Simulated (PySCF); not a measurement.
**Vertical excitation energies**

Compound: C5H8N2Si.
Atom-mapped SMILES: `[CH2:1]=[N:2][SiH2:3][n:4]1[cH:5][cH:6][cH:7][cH:8]1` (hydrogens: H9, H10 on C1; H11, H12 on Si3; H13 on C5; H14 on C6; H15 on C7; H16 on C8)

Cartesian coordinates in Å at the GFN2-xTB level; atoms count from 1:
```
atom  x, y, z in Å
C1     3.129    0.785   -0.349
N2     2.067    0.202   -0.641
Si3    1.107   -1.049    0.046
N4    -0.488   -0.339    0.103
C5    -1.097    0.331   -0.923
C6    -2.360    0.677   -0.553
C7    -2.548    0.199    0.766
C8    -1.389   -0.416    1.130
H9     3.734    0.577    0.538
H10    3.508    1.561   -1.010
H11    1.163   -2.116   -0.951
H12    1.376   -1.519    1.406
H13   -0.569    0.510   -1.837
H14   -3.079    1.210   -1.146
H15   -3.433    0.304    1.362
H16   -1.129   -0.908    2.047
```

Method: PySCF, TDDFT PBE0/def2-SVPD, vertical, gas phase, core orbitals frozen in the response.

**Question.** List the vertical singlet excitations with oscillator strengths and describe the spectrum.

**Answer.** 

| state | E (eV) | E (kJ/mol) | λ (nm) | f | main configurations (H = HOMO, L = LUMO) |
| --- | --- | --- | --- | --- | --- |
| S1 | 3.96 | 382 | 313.1 | 0.0014 | H→L (53%), H-2→L (44%) |
| S2 | 4.11 | 396 | 301.7 | 0.0010 | H-2→L (50%), H→L (47%) |
| S3 | 4.96 | 479 | 249.9 | 0.013 | H-1→L (93%) |
| S4 | 5.50 | 530 | 225.5 | 0.0035 | H→L+1 (95%) |
| S5 | 5.85 | 564 | 212.0 | 0.0056 | H→L+2 (79%), H→L+3 (14%) |
| S6 | 6.18 | 596 | 200.6 | 0.013 | H→L+4 (36%), H→L+3 (29%), H-1→L+1 (21%) |
| S7 | 6.33 | 610 | 196.0 | 0.047 | H-2→L+1 (32%), H→L+3 (26%), H→L+4 (25%) |
| S8 | 6.34 | 612 | 195.5 | 0.128 | H-2→L+1 (38%), H-1→L+1 (29%), H→L+3 (20%) |

Triplets, Tamm–Dancoff:

| state | E (eV) | λ (nm) | main configurations (H = HOMO, L = LUMO) |
| --- | --- | --- | --- |
| T1 | 3.39 | 366.1 | H-2→L (91%) |
| T2 | 3.96 | 313.1 | H→L (77%) |
| T3 | 4.27 | 290.0 | H→L+1 (27%), H→L+3 (26%), H→L (19%) |

The lowest singlet comes at 313 nm (382 kJ/mol) in the ultraviolet; it is very weak; its leading configuration is HOMO→LUMO (53%). The strongest level in the table is S8 at 6.34 eV (196 nm, f = 0.128). It is the last of those listed, so stronger ones may follow. Löwdin shares by element: HOMO carbon 84% or more (atoms not listed hold the other 17%); LUMO carbon 42% or more, nitrogen 33% or more, hydrogen 13% or more. Of the 8 states listed, 4 reach f = 0.01 and none stays under 0.0005. Orbital energies (eV): HOMO-3 -9.62, HOMO-2 -7.37, HOMO-1 -7.05, HOMO -6.09, LUMO -1.22, LUMO+1 0.27, LUMO+2 0.78. The oscillator strengths of these states sum to 0.212; summed over the whole spectrum of an exact calculation they would give the number of electrons, 66 (Thomas–Reiche–Kuhn). The window holds the lowest 8 singlets.

On Arm Neoverse N1, one thread, shared host with 64 logical CPUs at a one-minute load of 58, this took 83 s of wall time and 0.92 GiB of memory at its peak.

One conformer stands for the species.
